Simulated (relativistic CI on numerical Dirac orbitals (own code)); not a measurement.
Calculated levels, Bk XXX

Computed by Dirac-Coulomb-Breit CI, KLI orbitals optimised for each configuration, model QED (radiative potential, 1s self-energy scaled to tabulated hydrogen-like ionisation energies), unscaled Slater integrals (own radial code, finite nucleus).

CI space (outside the closed core [Kr] 4d10): 4f¹⁴5s²5p⁶, 4f¹⁴5s²5p⁵5d, 4f¹⁴5s5p⁶5d, 4f¹⁴5s²5p⁵5f, 4f¹⁴5s²5p⁵5g, 4f¹⁴5s5p⁶5f, 4f¹⁴5s²5p⁵6s, 4f¹⁴5s5p⁶5g, 4f¹⁴5s²5p⁵6p, 4f¹³5s²5p⁶5d, 4f¹⁴5s5p⁶6s, 4f¹⁴5s²5p⁵6d, 4f¹⁴5s5p⁶6p, 4f¹⁴5s²5p⁵6f, 4f¹⁴5s²5p⁵7s, 4f¹⁴5p⁶5d5f, 4f¹⁴5p⁶5d², 4f¹⁴5p⁵5d³, 4f¹⁴5p⁵5d²5f, 4f¹⁴5p⁵5d²5g, 4f¹⁴5p⁵5d²6s, 4f¹⁴5p⁶5f², 4f¹⁴5p⁵5d5f², 4f¹⁴5p⁵5f³, 4f¹⁴5p⁵5f²5g, 4f¹⁴5p⁵5f²6s, 4f¹⁴5p⁶5g², 4f¹⁴5p⁵5d5g², 4f¹⁴5p⁵5f5g², 4f¹⁴5p⁵5g³, 4f¹⁴5p⁵5g²6s. Double excitations out of closed p, d and f shells are left out; levels of such configurations are missing from the list, as are those of other unlisted configurations, and high levels can miss mixing partners. These lack a partner that the ground configuration has and come out too high: 4f¹⁴5s²5p⁵6p, 4f¹³5s²5p⁶5d, 4f¹⁴5s²5p⁵6d, 4f¹⁴5s²5p⁵6f, 4f¹⁴5s²5p⁵7s.

| No. | Configuration | Term | J | E (eV) | % | Next component (%) | jj configuration (%) |
| --- | --- | --- | --- | --- | --- | --- | --- |
| 1 | 4f¹⁴5s²5p⁶ | ¹S | 0 | 0.000 | 100 |  | closed (100) |
| 2 | 4f¹⁴5s²5p⁵5d | ³P° | 0 | 112.256 | 100 |  | 5p3/2^3 5d3/2 (100) |
| 3 | 4f¹⁴5s²5p⁵5d | ³P° | 1 | 115.634 | 72 | 28 ³D° | 5p3/2^3 5d3/2 (94) |
| 4 | 4f¹⁴5s²5p⁵5d | ³F° | 3 | 117.499 | 57 | 35 ¹F° | 5p3/2^3 5d3/2 (100) |
| 5 | 4f¹⁴5s²5p⁵5d | ³D° | 2 | 118.419 | 54 | 19 ³F° | 5p3/2^3 5d3/2 (99) |
| 6 | 4f¹⁴5s²5p⁵5d | ³F° | 4 | 131.411 | 100 |  | 5p3/2^3 5d5/2 (100) |
| 7 | 4f¹⁴5s²5p⁵5d | ¹D° | 2 | 133.213 | 48 | 42 ³P° | 5p3/2^3 5d5/2 (99) |
| 8 | 4f¹⁴5s²5p⁵5d | ³D° | 3 | 136.886 | 69 | 30 ¹F° | 5p3/2^3 5d5/2 (100) |
| 9 | 4f¹⁴5s²5p⁵5d | ¹P° | 1 | 149.171 | 49 | 33 ³D° | 5p3/2^3 5d5/2 (91) |
| 10 | 4f¹⁴5s²5p⁵5d | ³F° | 2 | 210.933 | 73 | 22 ¹D° | 5p1/2 5p3/2^4 5d3/2 (100) |
| 11 | 4f¹⁴5s²5p⁵5d | ¹P° | 1 | 224.233 | 50 | 39 ³D° | 5p1/2 5p3/2^4 5d3/2 (97) |
| 12 | 4f¹⁴5s²5p⁵5d | ³P° | 2 | 228.077 | 44 | 38 ³D° | 5p1/2 5p3/2^4 5d5/2 (100) |
| 13 | 4f¹⁴5s²5p⁵5d | ³F° | 3 | 229.589 | 42 | 35 ¹F° | 5p1/2 5p3/2^4 5d5/2 (100) |
| 14 | 4f¹⁴5s²5p⁵5f | ³D | 1 | 275.756 | 81 | 19 4f¹⁴5s5p⁶5d ³D | 5p3/2^3 5f5/2 (81) |
| 15 | 4f¹⁴5s²5p⁵5f | ³D | 2 | 279.861 | 65 | 19 ³F | 5p3/2^3 5f5/2 (63) |
| 16 | 4f¹⁴5s²5p⁵5f | ³G | 4 | 284.102 | 57 | 38 ¹G | 5p3/2^3 5f5/2 (100) |
| 17 | 4f¹⁴5s²5p⁵5f | ³F | 3 | 285.256 | 57 | 28 ³D | 5p3/2^3 5f5/2 (68) |
| 18 | 4f¹⁴5s²5p⁵5f | ³G | 5 | 286.252 | 100 |  | 5p3/2^3 5f7/2 (100) |
| 19 | 4f¹⁴5s²5p⁵5f | ¹F | 3 | 287.326 | 61 | 19 ³D | 5p3/2^3 5f7/2 (65) |
| 20 | 4f¹⁴5s²5p⁵5f | ³F | 4 | 290.767 | 68 | 28 ¹G | 5p3/2^3 5f7/2 (100) |
| 21 | 4f¹⁴5s²5p⁵5f | ¹D | 2 | 293.197 | 57 | 37 ³F | 5p3/2^3 5f7/2 (64) |
| 22 | 4f¹⁴5s5p⁶5d | ³D | 1 | 302.331 | 81 | 19 4f¹⁴5s²5p⁵5f ³D | 5s 5d3/2 (81) |
| 23 | 4f¹⁴5s5p⁶5d | ³D | 2 | 302.713 | 55 | 29 ¹D | 5s 5d3/2 (83) |
| 24 | 4f¹⁴5s²5p⁵6s | ³P° | 2 | 307.462 | 100 |  | 5p3/2^3 6s (100) |
| 25 | 4f¹⁴5s²5p⁵6s | ¹P° | 1 | 308.983 | 66 | 34 ³P° | 5p3/2^3 6s (100) |
| 26 | 4f¹⁴5s5p⁶5d | ³D | 3 | 314.935 | 92 | 4 4f¹⁴5s²5p⁵5f ³F | 5s 5d5/2 (92) |
| 27 | 4f¹⁴5s5p⁶5d | ¹D | 2 | 319.488 | 70 | 27 ³D | 5s 5d5/2 (96) |
| 28 | 4f¹⁴5s²5p⁵6p | ³P | 1 | 344.365 | 48 | 34 ³S | 5p3/2^3 6p1/2 (100) |
| 29 | 4f¹⁴5s²5p⁵6p | ³D | 2 | 345.181 | 51 | 34 ¹D | 5p3/2^3 6p1/2 (100) |
| 30 | 4f¹⁴5s²5p⁵5f | ³G | 3 | 378.908 | 72 | 19 ¹F | 5p1/2 5p3/2^4 5f5/2 (100) |
| 31 | 4f¹⁴5s²5p⁵5f | ³F | 2 | 383.388 | 43 | 36 ¹D | 5p1/2 5p3/2^4 5f5/2 (98) |
| 32 | 4f¹⁴5s²5p⁵5f | ³G | 4 | 383.920 | 40 | 34 ¹G | 5p1/2 5p3/2^4 5f7/2 (100) |
| 33 | 4f¹⁴5s²5p⁵5f | ³D | 3 | 383.921 | 51 | 30 ³F | 5p1/2 5p3/2^4 5f7/2 (97) |
| 34 | 4f¹⁴5s²5p⁵6p | ¹P | 1 | 384.319 | 55 | 35 ³S | 5p3/2^3 6p3/2 (99) |
| 35 | 4f¹⁴5s²5p⁵6p | ³D | 3 | 384.505 | 99 | 1 4f¹⁴5s²5p⁵5f ³D | 5p3/2^3 6p3/2 (99) |
| 36 | 4f¹⁴5s²5p⁵6p | ³P | 2 | 386.705 | 66 | 32 ¹D | 5p3/2^3 6p3/2 (98) |
| 37 | 4f¹⁴5s²5p⁵6p | ¹S | 0 | 390.698 | 61 | 39 ³P | 5p3/2^3 6p3/2 (100) |
| 38 | 4f¹⁴5s²5p⁵6s | ³P° | 0 | 402.927 | 99 | 1 4f¹⁴5s²5p⁵6d ³P° | 5p1/2 5p3/2^4 6s (99) |
| 39 | 4f¹⁴5s²5p⁵6s | ³P° | 1 | 403.788 | 65 | 34 ¹P° | 5p1/2 5p3/2^4 6s (100) |
| 40 | 4f¹⁴5s²5p⁵5g | ³F° | 2 | 419.935 | 96 | 4 4f¹⁴5s5p⁶5f ³F° | 5p3/2^3 5g7/2 (96) |
| 41 | 4f¹⁴5s²5p⁵5g | ³F° | 3 | 421.865 | 76 | 13 ³G° | 5p3/2^3 5g9/2 (53) |
| 42 | 4f¹⁴5s²5p⁵5g | ³H° | 6 | 422.920 | 100 |  | 5p3/2^3 5g9/2 (100) |
| 43 | 4f¹⁴5s²5p⁵5g | ³H° | 5 | 423.876 | 56 | 40 ¹H° | 5p3/2^3 5g7/2 (100) |
| 44 | 4f¹⁴5s²5p⁵5g | ³F° | 4 | 424.505 | 45 | 31 ³G° | 5p3/2^3 5g9/2 (92) |
| 45 | 4f¹⁴5s²5p⁵5g | ¹G° | 4 | 426.359 | 41 | 30 ³G° | 5p3/2^3 5g7/2 (94) |
| 46 | 4f¹⁴5s²5p⁵5g | ³G° | 5 | 427.032 | 68 | 27 ¹H° | 5p3/2^3 5g9/2 (100) |
| 47 | 4f¹⁴5s²5p⁵5g | ¹F° | 3 | 427.665 | 56 | 44 ³G° | 5p3/2^3 5g7/2 (54) |
| 48 | 4f¹⁴5s²5p⁵6p | ³D | 1 | 440.405 | 73 | 24 ¹P | 5p1/2 5p3/2^4 6p1/2 (100) |
| 49 | 4f¹⁴5s²5p⁵6d | ³P° | 0 | 441.023 | 99 | 1 4f¹⁴5s²5p⁵6s ³P° | 5p3/2^3 6d3/2 (99) |
| 50 | 4f¹⁴5s²5p⁵6d | ³P° | 1 | 442.565 | 67 | 31 ³D° | 5p3/2^3 6d3/2 (97) |
| 51 | 4f¹⁴5s²5p⁵6d | ³F° | 3 | 443.143 | 53 | 41 ¹F° | 5p3/2^3 6d3/2 (100) |
| 52 | 4f¹⁴5s²5p⁵6d | ³D° | 2 | 444.226 | 55 | 18 ³F° | 5p3/2^3 6d3/2 (99) |
| 53 | 4f¹⁴5s²5p⁵6p | ³P | 0 | 444.970 | 61 | 39 ¹S | 5p1/2 5p3/2^4 6p1/2 (100) |
| 54 | 4f¹³5s²5p⁶5d | ³P° | 2 | 448.365 | 65 | 27 ³D° | 4f7/2^7 5d3/2 (99) |
| 55 | 4f¹³5s²5p⁶5d | ³H° | 5 | 449.966 | 50 | 40 ¹H° | 4f7/2^7 5d3/2 (100) |
| 56 | 4f¹⁴5s²5p⁵6d | ³F° | 4 | 450.296 | 100 |  | 5p3/2^3 6d5/2 (100) |
| 57 | 4f¹⁴5s²5p⁵6d | ¹D° | 2 | 450.964 | 50 | 40 ³P° | 5p3/2^3 6d5/2 (99) |
| 58 | 4f¹³5s²5p⁶5d | ³F° | 3 | 451.484 | 42 | 40 ³D° | 4f7/2^7 5d3/2 (99) |
| 59 | 4f¹⁴5s²5p⁵6d | ¹P° | 1 | 451.781 | 64 | 18 ³D° | 5p3/2^3 6d5/2 (97) |
| 60 | 4f¹⁴5s²5p⁵6d | ³D° | 3 | 452.287 | 71 | 25 ¹F° | 5p3/2^3 6d5/2 (100) |
| 61 | 4f¹³5s²5p⁶5d | ³G° | 4 | 452.296 | 45 | 26 ³F° | 4f7/2^7 5d3/2 (99) |
| 62 | 4f¹³5s²5p⁶5d | ³P° | 1 | 464.754 | 58 | 42 ³D° | 4f5/2^5 4f7/2^8 5d3/2 (62) |
| 63 | 4f¹³5s²5p⁶5d | ³H° | 4 | 465.060 | 86 | 8 ¹G° | 4f5/2^5 4f7/2^8 5d3/2 (97) |
| 64 | 4f¹³5s²5p⁶5d | ³F° | 2 | 466.038 | 53 | 16 ³D° | 4f5/2^5 4f7/2^8 5d3/2 (62) |
| 65 | 4f¹³5s²5p⁶5d | ³H° | 6 | 466.138 | 100 |  | 4f7/2^7 5d5/2 (100) |
| 66 | 4f¹⁴5s5p⁶5f | ³F° | 3 | 466.687 | 74 | 22 ¹F° | 5s 5f5/2 (91) |
| 67 | 4f¹³5s²5p⁶5d | ¹D° | 2 | 466.875 | 81 | 12 ³P° | 4f7/2^7 5d5/2 (76) |
| 68 | 4f¹⁴5s5p⁶5f | ³F° | 2 | 467.210 | 80 | 9 4f¹³5s²5p⁶5d ³F° | 5s 5f5/2 (80) |
| 69 | 4f¹³5s²5p⁶5d | ³G° | 3 | 468.072 | 68 | 23 ³D° | 4f5/2^5 4f7/2^8 5d3/2 (78) |
| 70 | 4f¹³5s²5p⁶5d | ³F° | 4 | 468.394 | 37 | 35 4f¹⁴5s5p⁶5f ³F° | 4f7/2^7 5d5/2 (62) |

Energies count from the lowest computed level; ° marks odd parity. Filled j subshells are mostly left out of the jj labels.

The mean weight of the leading LS term, summed over parents, in these 70 levels is 67 %, and that of the leading jj configuration (from the same eigenvectors) 92 %, so jj coupling describes them better and the LS labels are nominal.

At this charge energies of transitions that change n are usually good to better than 1 %, and those within a shell (Δn = 0) to a few per cent.

LS names give the leading component of a level, which can be under half, so a name can repeat, a term be missing and a line seem to break the LS rules.

Time and hardware: the run behind this took 9.9 s on one thread of Intel Xeon Platinum 8488C (Sapphire Rapids). The host was shared with other jobs.
